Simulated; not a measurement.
CH5BN2O can be A, `NB/N=C/O`, or B, `N=C(O)BN`.

Isolated molecules relaxed with PBE0-D4/def2-TZVP; ΔE leaves out vibrations. CCSD(T)/CBS is the MP2 limit (def2-TZVPP, def2-QZVPP) plus CCSD(T) − MP2 in def2-TZVPP, frozen cores. DFT in def2-TZVPP. B3LYP here is the variant with VWN-RPA as its local correlation; programs differ in this. Each species was taken in one conformer, which may not be the lowest.

A:

```xyz
10

N    -0.298    1.842    0.880
B     0.103    0.516    0.739
N    -0.143   -0.160   -0.520
C     0.226   -1.359   -0.633
O     0.050   -2.073   -1.744
H    -0.162    2.375    1.719
H    -0.751    2.340    0.132
H     0.642   -0.033    1.667
H     0.725   -1.960    0.135
H    -0.392   -1.487   -2.376
```

B:

Z-matrix (Å, degrees):
```
C
O 1 1.354
B 1 1.581 2 114.3
N 1 1.268 2 118.5 3 -180.0
H 2 0.968 1 106.6 3 180.0
N 3 1.379 1 119.0 2 -0.1
H 3 1.196 1 120.0 2 179.9
H 4 1.016 1 110.2 2 180.0
H 6 1.005 3 123.9 1 -180.0
H 6 1.008 3 121.4 1 0.0
```

Task: Which isomer does CCSD(T)/CBS put lower? Give the gap. (Best estimate.)

Result: The calculation gave: A, by 47.9 kJ/mol.

Task: Give E(B) − E(A) in kJ/mol with BLYP-D4, CCSD(T)/def2-TZVPP, ωB97M-V, PBE-D4, PBE0-D4, LDA (SPW92), B3LYP-D4. (Estimate.)

Result: the program gave: BLYP-D4 51.4, CCSD(T)/def2-TZVPP 49.2, ωB97M-V 51.4, PBE-D4 50.6, PBE0-D4 52.8, LDA (SPW92) 53.0, B3LYP-D4 53.4. None reverses the order clearly.

Task: Does the order hold for the free energy at 298.15 K (harmonic terms from PBE0-D4)? (An estimate is asked.)

Result: Computed: Yes: G(B) − G(A) = +49.1 kJ/mol, for one conformer each.

Largest T1 diagnostic: 0.015.

Leaving LDA and LC-ωPBE aside and taking each functional with its dispersion term where it has one, the values, not all of them listed here, spread over 7.9 kJ/mol, from revPBE-D4 to BHLYP-D4. From BLYP to BHLYP (50 % exact exchange), in def2-TZVPP and without D4, E(B) − E(A) moves by +4.2 kJ/mol.

Wall times of runs on species here (10 atoms): revPBE-D4/def2-TZVPP single point (2 runs), 2.5 to 2.7 s each; PBE-D4/def2-TZVPP single point (2 runs), 3.2 to 3.3 s each; BHLYP-D4/def2-TZVPP single point (2 runs), 3.6 s each; B97M-V/def2-TZVPP single point (2 runs), 12 to 13 s each; PBE0-D4/def2-TZVP relaxation (2 runs), 32 to 37 s each; PBE0-D4/def2-TZVP vibrational analysis (2 runs), 2.7 to 2.8 min each. They ran on 2 threads of Arm Neoverse V1. The hosts were shared, and the program was a development build.
